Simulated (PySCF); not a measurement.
**Telling isomers of C4H3F5O apart by NMR**

PySCF 2.14.0 with density-fitted response routines calculation with coordinates at the GFN2-xTB level and GIAO PBE0/pcSseg-1 shieldings; single conformer, non-relativistic, no solvent, equivalent nuclei averaged.

References, each an isolated molecule treated in the same way: TMS for 1H (σref 31.72), 13C (σref 186.93). Splittings of carbon signals by F and P are missing where no couplings were computed. Where no couplings were computed, multiplicities follow the n + 1 count of equivalent neighbours, and m marks all less simple cases (inequivalent or close neighbours, rings, F or P nearby). Shifts are as computed. Against solution values, carbons near 30 ppm lie about +3 ppm off and those near 130 ppm about +5 ppm. Of 1309 compounds with measured shifts, 239 miss one by over three times the rms of a fit or turn the order of signals round; such compounds aren't used in these exercises.

(1) Tabulate the signals of `COC(=C(F)F)C(F)(F)F`, `FC(F)O/C=C\C(F)(F)F` and their relative energies.

(2) What is the quickest way to tell COC(=C(F)F)C(F)(F)F from FC(F)O/C=C\C(F)(F)F?

Results:

(1) 
| SMILES | carbon types | δC | δH | E rel. (kcal/mol) |
| --- | --- | --- | --- | --- |
| COC(=C(F)F)C(F)(F)F | 3×C 1×CH3 | 165.0, 129.8, 121.2, 59.5 | 3.99 (s, 3H) | 22.2 |
| FC(F)O/C=C\C(F)(F)F | 1×C 3×CH | 153.7, 131.0, 126.3, 110.7 | 6.55 (m, 1H), 6.48 (m, 1H), 5.35 (m, 1H) | 0.0 |

Energies are electronic energies at PBE0/pcSseg-1 on these geometries, without zero-point or thermal terms, each for the one conformer computed, which needn't be the lowest.

(2) Both give the same number of carbon signals, but DEPT or the intensities differ. The first has a methyl carbon bonded to O (CH3) at 59.5 ppm, the second an alkene carbon bearing oxygen (CH) at 153.7 ppm. Their most deshielded carbons lie at 165.0 and 153.7 ppm. In the proton spectra the most deshielded non-exchanging signals are 3.99 (s, 3H) and 6.55 (m, 1H).

Of two timed runs behind this (PBE0/pcSseg-1 NMR shielding; inputs of 13 atoms), the shorter needed 51 s of wall time and the longer 64 s, on one thread of Arm Neoverse N1. The hosts were shared with other jobs, which can slow a run.
